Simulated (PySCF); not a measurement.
Cl$_{2}$FGa, singlet, geometry from GFN2-xTB (such geometries of metal compounds can be far from the true shape).

Input for PySCF:
```python
from pyscf import gto, scf, dft
from pyscf.prop import polarizability

mol = gto.M(
    atom='''
Ga    0.17122245   -0.03872298   -0.01887444
F     1.88590453   -0.42650859   -0.20788970
Cl   -0.64448431   -0.64260975    1.79302291
Cl   -0.66616491    0.93902091   -1.64854557
''',
    basis='6-31g',
    verbose=3,
)

mf = dft.RKS(mol)
mf.xc = 'pbe0'
mf.kernel()
alpha = mf.Polarizability().polarizability()[2, 2]
print('alpha_zz =', alpha)
```

### Question
What does this run give for the nuclear repulsion energy, number of basis functions, Mulliken (on the basis functions themselves) charges in atom order?

### Answer

```
Item                                                                                                  Result
------------------------------------------------------------------  ----------------------------------------
nuclear repulsion energy                                                                         442.5274 Eh
number of basis functions                                                                                 62
Mulliken (on the basis functions themselves) charges in atom order  Ga1 0.77, F2 -0.44, Cl3 -0.17, Cl4 -0.17
```

### Question
Roughly what does it cost on one core?

### Answer
around 12 core-seconds (rough).
